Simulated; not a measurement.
Question: These are the eigenvalues of the occupied orbitals of an atom or ion with whole-number occupations (eV). Calculated with a radial shooting solver on a logarithmic mesh with Libxc functionals: non-relativistic Kohn-Sham, TPSS, spin-polarised, spherical densities, point nucleus; meta-GGA in the generalised Kohn-Sham scheme.

orbital  eigenvalue
1s        -101093.1
2s        -18009.58
2p        -17439.17
3s        -4962.277
3p        -4684.415
3d        -4168.138
4s        -1663.672
4p        -1534.953
4d        -1296.013
4f        -966.2026
5s        -748.6525
5p        -694.5935

Which element is it, and in what charge state? The configuration may be excited. Open shells, if any, are filled with parallel spins first.

Answer: Z = 92, uranium, charge +24: U24+ in [Xe] 4f14. The list shows which subshells hold electrons but not how many an open one holds; the 1s level, -3715.1 hartree, gives Z - s = 86.2 by -(Z - s)^2/2, which with screening narrows Z to a few neighbours, and the depths of the outer levels then fix element, charge and occupations together.

The calculation behind this needed 0.22 s on one thread (processor not recorded).
